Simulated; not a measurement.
Reactions of C$_{2}$H$_{3}$BrF$_{2}$, SMILES `FCC(F)Br`.

Program: an electronic-structure code. Geometries: PBE0-D4/def2-TZVP. ΔE: electronic, gas phase. CCSD(T)/CBS is the MP2 limit (def2-TZVPP, def2-QZVPP) plus CCSD(T) − MP2 in def2-TZVPP, frozen cores. This one scheme is used for every species. DFT in def2-TZVPP. def2 core potentials past Kr. For Br, I outer-core shells are correlated without core-valence functions, which leaves a few kJ/mol of doubt a bond. Scalar relativity is left out up to krypton. Each species was taken in one conformer, which may not be the lowest.

```csv
reaction,B2PLYP (kJ/mol),CCSD(T)/CBS(def2) (kJ/mol)
`FCC(F)Br` + H₂S → `FCS` + `FCBr`,17,22
`FCC(F)Br` + `[NH2][ZnH]` → `FC[NH][ZnH]` + `FCBr`,0,8
`FCC(F)Br` + HI → `FC(Br)I` + fluoromethane,39,37
`FCC(F)Br` + HCl → `FCC(F)Cl` + HBr,-3,-1
```

Largest T1 diagnostic: 0.016, for `[NH2][ZnH]`.

Wall times of runs on species here: MP2/def2-QZVPP single point (5 runs), 5.5 to 23 s each. They ran on 2 to 4 threads of AMD EPYC 7B13 or Arm Neoverse V1 (where recorded). Some shared hosts; development build.
